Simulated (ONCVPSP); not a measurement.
## Logarithmic derivatives: Nb, ONCV

```json
{"Element": "niobium", "Generator": "ONCVPSP 4.0.1", "Type": "optimised norm-conserving Vanderbilt (ONCV)", "Functional": "PBEsol", "Relativity": "scalar-relativistic", "Frozen core": "[Ar] 3d10", "Valence charge": "13", "Reference configuration": "4s2 4p6 4d4 5s1", "Partial waves": "4s+5s: rc 2.15 bohr, ncon 4, nbas 7, qcut 5 1/bohr, 2 projectors; 4p: rc 1.45 bohr, ncon 3, nbas 6, qcut 6.2 1/bohr, 2 projectors, debl 1.3 Ha; 4d: rc 2.40 bohr, ncon 3, nbas 7, qcut 5.7 1/bohr, 2 projectors, debl 3.6 Ha", "Local potential": "polynomial inside 1.35 bohr (lpopt 5, dvloc0 -1 Ha)", "Core correction": "none"}
```

The phase is arctan(r·R′/R) of the radial function R(r), unwrapped; energies in Ha, scanned from -4 to 5 Ha. A pole is an energy at which the radial function vanishes at the test radius. The pseudo phase is shifted by a multiple of π to meet the all-electron one at the reference energy, and phase errors are pseudo minus all-electron; the curves can meet again beyond the range given. Levels narrower than the energy grid can be missing from the lists of poles.

```json
{"channel": "s", "radius (bohr)": "2.18", "reference energy (Ha)": "-0.15", "poles, all-electron": "-2.02, 3.04", "poles, pseudo": "-2.02, 2.70, 4.40", "unbroken range about the reference energy with phases within 0.05 rad": "below 2.9", "phase error 1 Ha above the reference energy (rad)": "-0.004"}
{"channel": "p", "radius (bohr)": "1.47", "reference energy (Ha)": "-1.27", "poles, all-electron": "0.74", "poles, pseudo": "0.74", "unbroken range about the reference energy with phases within 0.05 rad": "below 4.7", "phase error 1 Ha above the reference energy (rad)": "+0.000"}
{"channel": "d", "radius (bohr)": "2.43", "reference energy (Ha)": "-0.11", "poles, all-electron": "0.31, 3.89", "poles, pseudo": "0.32, 3.90", "unbroken range about the reference energy with phases within 0.05 rad": "below 1.3", "phase error 1 Ha above the reference energy (rad)": "+0.010"}
```

Note: no bound ghost flagged; GHOST(+) flagged for s at 92.8 eV.

Phases in the s channel:

```
E (Ha)  all-electron  pseudo
 -3.98         1.337   1.337
 -3.74         1.322   1.322
 -3.50         1.303   1.303
 -3.26         1.278   1.278
 -3.02         1.240   1.240
 -2.78         1.174   1.174
 -2.54         1.004   1.003
 -2.30        -0.260  -0.260
 -2.06        -1.527  -1.527
 -1.82        -1.707  -1.707
 -1.58        -1.790  -1.790
 -1.34        -1.854  -1.854
 -1.10        -1.918  -1.918
 -0.86        -1.996  -1.996
 -0.62        -2.102  -2.102
 -0.38        -2.263  -2.263
 -0.14        -2.532  -2.532
  0.10        -2.982  -2.983
  0.34        -3.541  -3.543
  0.58        -3.961  -3.963
  0.82        -4.207  -4.210
  1.06        -4.354  -4.358
  1.30        -4.449  -4.454
  1.54        -4.515  -4.521
  1.78        -4.564  -4.573
  2.02        -4.603  -4.614
  2.26        -4.635  -4.650
  2.50        -4.662  -4.683
  2.74        -4.686  -4.718
  2.98        -4.707  -4.763
  3.22        -4.728  -4.845
  3.46        -4.748  -5.294
  3.70        -4.768  -7.592
  3.94        -4.790  -7.765
  4.18        -4.814  -7.822
  4.42        -4.840  -7.856
  4.66        -4.873  -7.883
  4.90        -4.915  -7.907
```

Cost: the ONCVPSP run behind this took 4.9 s of wall time on one thread (processor not recorded).
